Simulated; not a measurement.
Ga(NMe3)F3 (C3H9F3GaN). The state is a triplet with charge 0. Geometry PBE-D4/def2-SVP, that of the neutral singlet; atoms count from 1.

```xyz
17

Ga   -0.012   -1.785    0.602
N     0.001    0.174   -0.059
C     0.651    0.183   -1.390
C    -1.410    0.620   -0.136
C     0.771    0.965    0.930
H     0.689    1.214   -1.805
H     0.079   -0.477   -2.069
H     1.675   -0.221   -1.288
H    -1.954   -0.044   -0.834
H    -1.867    0.527    0.867
H    -1.473    1.673   -0.487
H     0.282    0.869    1.918
H     1.792    0.547    1.001
H     0.818    2.035    0.631
F     1.733   -2.130    0.633
F    -0.958   -2.559   -0.691
F    -0.818   -1.592    2.177
```

At PBE0-D4/def2-TZVP a singlet of charge 0 lies 7.33 eV below the triplet at the same geometry.

Question: Estimate the Mulliken populations from the PBE0/def2-TZVP orbitals of the program.

Answer: 
```csv
atom,charge (e),spin (α − β)
Ga1,0.52,0.54
N2,0.15,0.56
C3,-0.30,-0.03
C4,-0.30,-0.03
C5,-0.30,-0.03
H6,0.12,0.12
H7,0.16,0.06
H8,0.16,0.06
H9,0.16,0.06
H10,0.16,0.06
H11,0.12,0.12
H12,0.16,0.06
H13,0.16,0.06
H14,0.12,0.12
F15,-0.35,0.10
F16,-0.35,0.10
F17,-0.35,0.10
```
Mulliken values depend strongly on the basis.

Question: Where does the spin sit?

Answer: Summed by element: Ga 0.54, N 0.56, C -0.10, H 0.70, F 0.30, of 2 unpaired in all. Largest on single atoms: N2 0.56, Ga1 0.54, H11 0.12.

Question: And the Mayer bond orders between heavy atoms (over 0.3)?

Answer: Ga1–F15 0.80 (1.78 Å); Ga1–F16 0.80 (1.78 Å); Ga1–F17 0.80 (1.78 Å); N2–C3 0.96 (1.48 Å); N2–C4 0.96 (1.48 Å); N2–C5 0.96 (1.48 Å).
